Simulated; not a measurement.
The krypton ion Kr10+, configuration [Ne] 3s1.5 3p6 3d8 4f0.5 (fractional occupations, a model configuration).

All-electron calculation, Dirac Kohn-Sham, PBE, spin-unpolarised, spherical densities, finite nucleus; open shells fill j = l - 1/2 first; Fermi nuclear charge, rms radius 4.1884 fm. Program: a radial shooting solver on a logarithmic mesh with Libxc functionals.

Energy parts (hartree):
total: -2746.36833
kinetic: 2821.32537
electron-nucleus: -6413.47673
Hartree: 934.63703
exchange-correlation: -88.85401

Orbitals (lengths in bohr, moments of r in powers of bohr):
orbital  occ.  eigenvalue (hartree)       <r^4>   <1/r>  small-component weight
1s1/2       2             -529.1316  0.00001385   36.77                1.71e-02
2s1/2       2             -77.33275    0.002703   8.237                3.40e-03
2p1/2       2             -70.76613    0.001848   8.205                3.39e-03
2p3/2       4             -68.78309    0.002006   7.920                3.31e-03
3s1/2     1.5             -17.81264      0.1416   2.802                8.88e-04
3p1/2       2             -15.47851      0.1507   2.704                8.42e-04
3p3/2       4             -15.16116      0.1609   2.638                8.21e-04
3d3/2       4             -11.11947      0.1744   2.448                7.23e-04
3d5/2       4             -11.06299      0.1778   2.431                7.17e-04
4s1/2       0              -6.78473       3.498   1.169                2.69e-04
4p1/2       0              -6.03451       4.324   1.103                2.47e-04
4p3/2       0              -5.96513       4.521   1.086                2.43e-04
4d3/2       0              -4.75780       6.918  0.9661                2.03e-04
4d5/2       0              -4.74609       6.993  0.9627                2.02e-04
4f5/2     0.5              -3.61676       10.50  0.7577                1.23e-04
4f7/2       0              -3.61572       10.51  0.7572                1.23e-04
5f5/2       0              -2.26331       105.2  0.4775                7.66e-05
5f7/2       0              -2.26270       105.4  0.4772                7.65e-05

The highest occupied level is 4f5/2 at -98.417 eV. The configuration is held as typed, so some empty levels lie below it. The density falls to 0.001 e/bohr^3 at r = 2.47 bohr. Summed over all electrons, <r^2> = 6.342 bohr^2, which gives a Langevin (diamagnetic) susceptibility term of -5.02 x 10^-6 cm^3/mol. The electron density at the nucleus is 4.919e+04 e/bohr^3.

The calculation behind this needed 0.11 s (wall time) on one thread (processor not recorded).
